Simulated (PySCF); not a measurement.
C$_{4}$H$_{9}$O$_{3}$Si (SMILES C=C[Si]([O])(OC)OC), doublet, geometry from GFN2-xTB; R2SCAN/STO-3G (PySCF).

This input is right and runs as meant.

The PySCF input:
```python
from pyscf import gto, scf, dft

mol = gto.Mole()
mol.atom = '''
    C    -1.163783    2.320778   -0.054448
    C    -0.209185    1.610392    0.464487
    Si    0.171959   -0.253325   -0.237802
    O     0.230816   -0.048885   -1.752002
    O    -1.033368   -0.989531    0.580556
    C    -2.353456   -0.982096    0.153102
    O     1.421266   -0.667305    0.713728
    C     2.753471   -0.532762    0.334699
    H    -1.422834    3.299643    0.333557
    H    -1.733795    1.990957   -0.907016
    H     0.431904    1.842881    1.292590
    H    -2.424526   -1.172842   -0.919232
    H    -2.889259   -1.758083    0.702362
    H    -2.817356   -0.012551    0.366735
    H     3.332766   -1.293814    0.860553
    H     3.128938    0.455921    0.615991
    H     2.874739   -0.657676   -0.741603
'''
mol.basis = 'sto-3g'
mol.charge = 0
mol.spin = 1
mol.verbose = 4
mol.build()

mf = dft.UKS(mol)
mf.xc = 'r2scan'
mf.kernel()
mf.analyze()
```

It converges to -664.33814 Eh.

Edit:
```diff
 mol.atom = '''
-    C    -1.163783    2.320778   -0.054448
-    C    -0.209185    1.610392    0.464487
-    Si    0.171959   -0.253325   -0.237802
-    O     0.230816   -0.048885   -1.752002
-    O    -1.033368   -0.989531    0.580556
-    C    -2.353456   -0.982096    0.153102
-    O     1.421266   -0.667305    0.713728
-    C     2.753471   -0.532762    0.334699
-    H    -1.422834    3.299643    0.333557
-    H    -1.733795    1.990957   -0.907016
-    H     0.431904    1.842881    1.292590
-    H    -2.424526   -1.172842   -0.919232
-    H    -2.889259   -1.758083    0.702362
-    H    -2.817356   -0.012551    0.366735
-    H     3.332766   -1.293814    0.860553
-    H     3.128938    0.455921    0.615991
-    H     2.874739   -0.657676   -0.741603
+C    -1.16378327    2.32077789   -0.05444850
+C    -0.20918460    1.61039233    0.46448743
+Si    0.17195920   -0.25332511   -0.23780180
+O     0.23081552   -0.04888493   -1.75200223
+O    -1.03336833   -0.98953057    0.58055555
+C    -2.35345598   -0.98209564    0.15310211
+O     1.42126644   -0.66730468    0.71372810
+C     2.75347124   -0.53276168    0.33469852
+H    -1.42283444    3.29964269    0.33355655
+H    -1.73379526    1.99095718   -0.90701580
+H     0.43190449    1.84288055    1.29258962
+H    -2.42452562   -1.17284166   -0.91923206
+H    -2.88925905   -1.75808322    0.70236234
+Hh    -2.81735583   -0.01255099    0.36673452
+H     3.33276586   -1.29381403    0.86055344
+H     3.12893806    0.45592086    0.61599108
+H     2.87473949   -0.65767598   -0.74160333
 '''
```

**Question.** What does the program do after this edit?

**Answer.** The element symbol of atom 14 was typed as Hh. The program stops before any SCF cycle: `RuntimeError: Unsupported atom symbol HH`.

Edit:
```diff
 mol.atom = '''
-    C    -1.163783    2.320778   -0.054448
-    C    -0.209185    1.610392    0.464487
-    Si    0.171959   -0.253325   -0.237802
-    O     0.230816   -0.048885   -1.752002
-    O    -1.033368   -0.989531    0.580556
-    C    -2.353456   -0.982096    0.153102
-    O     1.421266   -0.667305    0.713728
-    C     2.753471   -0.532762    0.334699
-    H    -1.422834    3.299643    0.333557
-    H    -1.733795    1.990957   -0.907016
-    H     0.431904    1.842881    1.292590
-    H    -2.424526   -1.172842   -0.919232
-    H    -2.889259   -1.758083    0.702362
-    H    -2.817356   -0.012551    0.366735
-    H     3.332766   -1.293814    0.860553
-    H     3.128938    0.455921    0.615991
-    H     2.874739   -0.657676   -0.741603
+C    -1.16378327    2.32077789   -0.05444850
+C    -0.20918460    1.61039233    0.46448743
+Si    0.17195920   -0.25332511   -0.23780180
+O     0.23081552   -0.04888493   -1.75200223
+O    -1.03336833   -0.98953057    0.58055555
+C    -2.35345598   -0.98209564    0.15310211
+O     1.42126644   -0.66730468    0.71372810
+C     2.75347124   -0.53276168    0.33469852
+H    -1.42283444    3.29964269    0.33355655
+H    -1.73379526    1.99095718   -0.90701580
+H     0.43190449    1.84288055    1.29258962
+H    -2.42452562   -1.17284166   -0.91923206
+H    -2.88925905   -1.75808322    0.70236234
+H    -2,81735583   -0.01255099    0.36673452
+H     3.33276586   -1.29381403    0.86055344
+H     3.12893806    0.45592086    0.61599108
+H     2.87473949   -0.65767598   -0.74160333
 '''
```

**Question.** What happens when this is run?

**Answer.** A coordinate of atom 14 has a decimal comma. The run ends without an error, but with the wrong result: -664.14634 Eh against -664.33814 Eh for the correct input (120.4 kcal/mol). Signs: nuclear repulsion 470.23 Eh in place of 483.79 Eh; <S^2> 1.76 in place of 0.76.

Edit:
```diff
 mf.xc = 'r2scan'
+mf.max_cycles = 200
+mf.conv_tol = 1e-2
 mf.kernel()
```

**Question.** What happens when this is run?

**Answer.** mf.max_cycles is no attribute (max_cycle is), and conv_tol is loose. The run ends without an error, but with the wrong result: -664.33322 Eh against -664.33814 Eh for the correct input (3.09 kcal/mol).
